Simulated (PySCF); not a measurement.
Computed with TPSSh-D3(BJ)/def2-TZVP // PBE-D3(BJ)/def2-SVP in PySCF. Gas-phase values, no solvent. One relaxed conformer stands for a flexible species; it need not be the lowest. 

Reference species: [Zn(N(CH3)2)2] (neutral, multiplicity 1).

| Quantity | Value |
|---|---|
| charge on the central atom (Mulliken) | 0.15 e |
| mean distance from the central atom to its bonded neighbours | 1.813 Å |
| HOMO | -5.04 eV |
| coordination number | 2 |

Changed species: [Zn(N(CH3)2)(H)] (1 of 2 N(CH3)2 replaced by H; the reference has 0 of 2 N(CH3)2 replaced by H).

Task: What does the change do to the charge on the central atom (Mulliken), mean distance from the central atom to its bonded neighbours, HOMO and coordination number?

Result: the charge on the central atom (Mulliken) decreases by 0.02 e, to 0.13 e; the mean distance from the central atom to its bonded neighbours drops by 0.138 Å, to 1.675 Å; the HOMO stays essentially unchanged; the coordination number hardly moves.
